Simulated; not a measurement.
Valence configurations of Lr+ (all share [Rn]). All-electron calculation, scalar-relativistic Kohn-Sham, PBE, spin-unpolarised, spherical densities, point nucleus. Program: a radial shooting solver on a logarithmic mesh with Libxc functionals. Energies are relative to 5f14 7s2; eigenvalues in eV.

valence           E (eV)    e(5f)    e(6d)   e(7p)    e(7s)
5f14 7s2           0.000  -19.717        -       -  -11.472
5f14 7s1.5 7p0.5   2.793  -20.703        -  -6.405  -12.059
5f14 6d1 7s1       3.531  -18.532   -7.349       -  -10.967
5f14 6d1 7p1       8.923  -20.394   -8.708  -6.581        -
5f14 7p2          11.526  -23.500        -  -7.630        -
5f13 6d1 7s2      13.713  -25.075   -9.461       -  -12.332
5f13 6d2 7s1      16.699  -23.691   -8.654       -  -11.759
5f13 7s2 7p1      17.431  -28.521        -  -7.485  -14.069
5f12 6d3 7s1      33.771  -28.844   -9.859       -  -12.393
5f11 6d4 7s1      54.843  -34.028  -11.001       -  -12.920

NIST lists [Rn] 5f14 7s2 as the ground configuration; this level of theory agrees among the configurations tried. The energies are those of spherical spin-averaged densities, not of single terms.

Cost: 10 timed runs behind this took 0.31 to 0.36 s of wall time each (median 0.32 s), on one thread of Intel Xeon Platinum 8259CL. The hosts were shared with other jobs.
